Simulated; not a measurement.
C$_{7}$H$_{14}$ (`C=C(C)CC(C)C`). The species carries charge 0 and has multiplicity 1. Geometry: relaxed with PBE0-D4/def2-TZVP. It is one conformer, not always the lowest.

```xyz
21

C    -1.502   -1.775    0.710
C    -1.120   -0.935   -0.247
C    -1.047   -1.352   -1.681
C    -0.737    0.488    0.067
C     0.654    0.645    0.692
C     0.920    2.106    1.021
C     1.754    0.078   -0.192
H    -1.758   -2.806    0.493
H    -1.573   -1.458    1.746
H    -0.051   -1.169   -2.096
H    -1.288   -2.408   -1.811
H    -1.746   -0.762   -2.285
H    -1.471    0.918    0.756
H    -0.779    1.092   -0.847
H     0.650    0.075    1.630
H     0.150    2.514    1.681
H     1.887    2.231    1.513
H     0.932    2.712    0.109
H     2.734    0.207    0.275
H     1.612   -0.990   -0.374
H     1.778    0.589   -1.160
```

Question: What is the dipole moment at ωB97M-V/def2-TZVPP? (Estimate.)

Answer: the program gave: 0.41 D, with components (0.20, 0.29, -0.22) D in this frame, pointing from negative to positive charge.

Question: And with PBE, r2SCAN, B3LYP? (An estimate is asked.)

Answer: the program gave: PBE 0.44 D, r2SCAN 0.47 D, B3LYP 0.43 D.

Question: Give the Mulliken charges with ωB97M-V, r2SCAN, PBE in def2-TZVPP. (Best estimate.)

Answer: Computed: 
```tsv
atom	ωB97M-V	r2SCAN	PBE
C1	-0.23	-0.23	-0.23
C2	-0.02	0.03	0.01
C3	-0.28	-0.13	-0.23
C4	-0.20	-0.06	-0.10
C5	0.00	0.20	0.10
C6	-0.32	-0.18	-0.26
C7	-0.35	-0.21	-0.28
H8	0.08	0.06	0.07
H9	0.09	0.06	0.07
H10	0.11	0.05	0.08
H11	0.09	0.04	0.07
H12	0.11	0.05	0.09
H13	0.12	0.04	0.07
H14	0.10	0.03	0.05
H15	0.07	-0.02	0.03
H16	0.10	0.04	0.07
H17	0.10	0.04	0.08
H18	0.10	0.04	0.07
H19	0.11	0.04	0.07
H20	0.11	0.06	0.08
H21	0.11	0.04	0.07
```

B3LYP here is the variant with VWN-RPA as its local correlation; programs differ in this.

Wall times of runs on this molecule (21 atoms): PBE0-D4/def2-TZVPP single point, 6 s; B97M-V/def2-TZVPP single point, 6.5 s; wB97M-V/def2-TZVPP single point, 10 s; PBE0-D4/def2-TZVP relaxation, 35 s. They ran on one NVIDIA H100 GPU, with 2 threads of AMD EPYC 7R13. The hosts and some GPUs were shared, and the program was a development build.
